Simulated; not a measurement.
All-electron atom: the francium ion Fr29+ in [Kr] 4d10 4f12.

Method: scalar-relativistic Kohn-Sham, PBE, spin-polarised, spherical densities, finite nucleus; open shells are filled with parallel spins first (spin-orbit coupling, left out, can overturn this in heavy ions); Fermi nuclear charge, rms radius 5.6951 fm; computed with a radial shooting solver on a logarithmic mesh with Libxc functionals.

Energy parts (eV):
| part | energy |
|---|---|
| total | -649227.32 |
| kinetic | 748106.06 |
| electron-nucleus | -1579566.01 |
| Hartree | 192969.50 |
| exchange-correlation | -10736.86 |

Orbitals (lengths in bohr, moments of r in powers of bohr; r(max) is where P^2 peaks; r(90%) holds 90 % of the orbital's charge):
| orbital | occ. | eigenvalue (eV) | <r> | r(max) | <r^4> | r(90%) |
|---|---|---|---|---|---|---|
| 1s down | 1 | -102191.6 | 0.01480 | 0.008955 | 2.624e-07 | 0.0273 |
| 1s up | 1 | -102191.6 | 0.01480 | 0.008955 | 2.624e-07 | 0.0273 |
| 2s up | 1 | -19405.99 | 0.06221 | 0.05253 | 0.00003686 | 0.0969 |
| 2s down | 1 | -19405.90 | 0.06221 | 0.05253 | 0.00003685 | 0.0969 |
| 2p up | 3 | -16547.64 | 0.05717 | 0.04425 | 0.00003188 | 0.0934 |
| 2p down | 3 | -16547.57 | 0.05717 | 0.04425 | 0.00003188 | 0.0934 |
| 3s up | 1 | -5425.027 | 0.1602 | 0.1482 | 0.001301 | 0.235 |
| 3s down | 1 | -5422.762 | 0.1602 | 0.1482 | 0.001299 | 0.235 |
| 3p up | 3 | -4618.200 | 0.1632 | 0.1495 | 0.001491 | 0.244 |
| 3p down | 3 | -4615.844 | 0.1631 | 0.1495 | 0.001489 | 0.244 |
| 3d up | 5 | -3858.164 | 0.1480 | 0.1219 | 0.001141 | 0.229 |
| 3d down | 5 | -3856.354 | 0.1479 | 0.1219 | 0.001139 | 0.229 |
| 4s up | 1 | -1922.873 | 0.3451 | 0.3292 | 0.02555 | 0.492 |
| 4s down | 1 | -1919.453 | 0.3452 | 0.3292 | 0.02559 | 0.493 |
| 4p up | 3 | -1653.156 | 0.3669 | 0.3481 | 0.03356 | 0.528 |
| 4p down | 3 | -1649.935 | 0.3671 | 0.3482 | 0.03362 | 0.528 |
| 4d up | 5 | -1362.723 | 0.3774 | 0.3500 | 0.04023 | 0.555 |
| 4d down | 5 | -1359.548 | 0.3777 | 0.3501 | 0.04035 | 0.556 |
| 4f up | 7 | -1051.465 | 0.3680 | 0.3033 | 0.04136 | 0.563 |
| 4f down | 5 | -1047.925 | 0.3685 | 0.3035 | 0.04165 | 0.564 |

The highest occupied level is 4f down at -1047.9 eV. The spin density at the nucleus is -23.86 e/bohr^3 (1s 0.07, 2s -4.58, 3s -43.90, 4s 24.55). Summed over all electrons, <r^2> = 5.233 bohr^2, which gives a Langevin (diamagnetic) susceptibility term of -4.14 x 10^-6 cm^3/mol. The electron density at the nucleus is 4.452e+06 e/bohr^3 (large components only). For comparison, the ionisation energy in NIST's Atomic Spectra Database is 1040 eV (theoretical). In exact Kohn-Sham theory the highest level is minus the ionisation energy, but local and semilocal functionals leave it too shallow, through self-interaction and a potential that decays too fast; potentials with the right tail come closer. Spin moment in Bohr magnetons: 2.

The run behind this took 0.22 s on one thread (processor not recorded).
